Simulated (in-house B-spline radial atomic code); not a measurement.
Inner levels of polonium as electrons are removed. A shift is the extra binding of the orbital against the neutral atom ([Xe] 4f14 5d10 6s2 6p4). Computed with a B-spline radial code for spherical atoms: non-relativistic Hartree-Fock, average of the configuration, point nuclei.

This level leaves out relativity, spin-orbit splitting included, which matters for heavy ions.

```tsv
ion	configuration	shift of 1s (eV)	radius of 1s (bohr)	Σ<r²> (bohr²)
Po70+	[Ne] 3s2 3p2	6088.81	0.018004	0.17378
Po71+	[Ne] 3s2 3p1	6305.03	0.018002	0.14196
Po72+	[Ne] 3s2	6522.98	0.018	0.11064
Po73+	[Ne] 3s1	6724.41	0.018	0.076218
Po74+	[He] 2s2 2p6	6927.21	0.017999	0.04225
Po75+	[He] 2s2 2p5	7426.5	0.01799	0.037155
Po76+	[He] 2s2 2p4	7929.9	0.017981	0.032166
Po77+	[He] 2s2 2p3	8437.38	0.017972	0.027278
Po78+	[He] 2s2 2p2	?	?	?
Po79+	[He] 2s2 2p1	?	?	?
Po80+	[He] 2s2	9984.31	0.017943	0.013207
Po81+	[He] 2s1	?	?	?
Po82+	1s2	10877.7	0.017937	0.00085847
Po83+	1s1	12301.8	0.017857	0.00042517
```

(1) Fill in the row of Po78+.

(2) Fill in the row of Po79+.

(3) Fill in the row of Po81+.

## Answers

(1) shift of 1s (eV): 8948.95; radius of 1s (bohr): 0.017962; Σ<r²> (bohr²): 0.022491.

(2) shift of 1s (eV): 9464.6; radius of 1s (bohr): 0.017953; Σ<r²> (bohr²): 0.017801.

(3) shift of 1s (eV): 10429.7; radius of 1s (bohr): 0.017942; Σ<r²> (bohr²): 0.0069908.

Timing: 15 timed runs behind this took 0.01 to 0.12 s of wall time each (median 0.03 s), on one thread (processor not recorded).
